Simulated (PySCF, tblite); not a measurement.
Isomers of C9H9N. Computed with GFN2-xTB (tblite): harmonic, unscaled wavenumbers at the GFN2-xTB geometry, gas phase. Against measured fundamentals such values can be off by several per cent, at times by over 20. One conformer each.

Electronic energies: PBE0-D3(BJ)/def2-SVP at its own geometries (PySCF, gas phase).

| SMILES | electronic energy, lowest = 0 (kcal/mol) |
| --- | --- |
| Cn1ccc2ccccc21 | 6.0 |
| Cc1c[nH]c2ccccc12 | 0.0 |
| CCCCC#CC#CC#N | 108.6 |

Task: How do GFN2-xTB zero-point energies change the relative energies?

Result: 
| SMILES | ZPE (kcal/mol) | of it from modes above 1550 cm⁻¹ | electronic (kcal/mol) | with ZPE, lowest = 0 (kcal/mol) | lowest mode (cm⁻¹) | rings |
| --- | --- | --- | --- | --- | --- | --- |
| Cc1c[nH]c2ccccc12 | 96.2 | 46.9 | 0.0 | 0.0 | 100 | 2 |
| Cn1ccc2ccccc21 | 96.2 | 44.0 | 6.0 | 5.9 | 90 | 2 |
| CCCCC#CC#CC#N | 93.1 | 48.3 | 108.6 | 105.5 | 38 | 0 |

The zero-point energies span 3.1 kcal/mol, from `CCCCC#CC#CC#N` to `Cc1c[nH]c2ccccc12`. The order is unchanged.

Task: And how do the electronic energies of GFN2-xTB itself compare?

Result: `Cc1c[nH]c2ccccc12` 0.8; `Cn1ccc2ccccc21` 0.0; `CCCCC#CC#CC#N` 103.1 kcal/mol, lowest = 0. Against the energies above, taken from the same isomer `Cc1c[nH]c2ccccc12`, the largest difference is 6.8 kcal/mol. The two levels were optimised apart and needn't hold the same conformer.

Task: What do entropy and thermal enthalpy add at 298.15 K and 1 bar (rigid rotor, harmonic oscillator, one conformer each)?

Result: 
```json
{"SMILES": "Cc1c[nH]c2ccccc12", "point group": "Cs", "symmetry number": "1", "S (cal/(mol K))": "88.5", "H − H(0) (kcal/mol)": "5.81", "ZPE + H − H(0) − TS (kcal/mol)": "75.6"}
{"SMILES": "Cn1ccc2ccccc21", "point group": "Cs", "symmetry number": "1", "S (cal/(mol K))": "88.4", "H − H(0) (kcal/mol)": "5.73", "ZPE + H − H(0) − TS (kcal/mol)": "75.6"}
{"SMILES": "CCCCC#CC#CC#N", "point group": "Cs", "symmetry number": "1", "S (cal/(mol K))": "108.5", "H − H(0) (kcal/mol)": "7.98", "ZPE + H − H(0) − TS (kcal/mol)": "68.7"}
```

Wall-clock times with 19 atoms in the input, where recorded: PBE0-D3(BJ)/def2-SVP geometry optimisation in PySCF (3 runs), 99 s to 1.9 min each. They ran on one thread of Intel Xeon Platinum 8375C (where recorded). The times give a sense of scale. Some hosts were shared, so the times are rough.
